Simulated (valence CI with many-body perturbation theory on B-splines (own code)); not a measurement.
## Basis-set convergence for Sg41+

Calculated by valence CI with perturbative core correlation (CI+MBPT): five valence electrons over a frozen Dirac-Fock core [Kr] 4d10 4f14, radial functions for each j: 9 s, 9 p, 8 d, 6 f, 3 g, 1 h, with the one-electron correlation potential Σ1 (screened to all orders), the two-electron term Σ2, the three-electron term Σ3, Breit, model QED; selected single and double excitations, second order for the rest, scaled by the run's own slope (own B-spline code, finite nucleus).

The last digits are not significant, and no measured levels were compared; by estimate large intervals hold to a few tenths of a per cent, small ones and those within an open d or f shell to about a per cent. The list stops below the first excitations out of the core. The start configuration was taken from a lighter ion of the sequence.

The reference run has the lowest level (5s^2 5p1/2^2 5p3/2) J=3/2 and an ionisation energy of 1581.80 eV. Its largest variational space holds 20000 state functions.

Levels are named by their leading jj configuration (3d3/2^4 stands for four electrons in 3d with j = 3/2), which in mixed levels can hold well under half, so a name can repeat and another be missing.

Changed runs:
A. basis 6 s, 6 p, 5 d, 3 f, 1 g
B. basis 5 s, 5 p, 4 d, 2 f

Excitation energies of the reference run in cm⁻¹, and shifts in cm⁻¹:

```tsv
Level	Reference	A	B
(5s^2 5p1/2^2 5d3/2) J=3/2	1207260	+80	+572
(5s^2 5p1/2 5p3/2^2) J=3/2	1437320	-237	-557
(5s^2 5p1/2 5p3/2^2) J=5/2	1470330	-109	-81
(5s^2 5p1/2^2 5d5/2) J=5/2	1508260	+116	+797
(5s^2 5p1/2 5p3/2^2) J=1/2	1515080	-23	+208
(5s 5p1/2^2 5p3/2^2) J=5/2	2233360	-236	-381
(5s 5p1/2^2 5p3/2^2) J=1/2	2329880	-56	+206
(5s 5p1/2^2 5p3/2^2) J=3/2	2337280	-71	+94
Ionisation energy (eV)	1581.80	-0.06	-0.17
```

Cost: 3 timed runs behind this took 60 to 87 s of wall time each, on one thread of Arm Neoverse V2. The hosts were shared, so the times are rough.
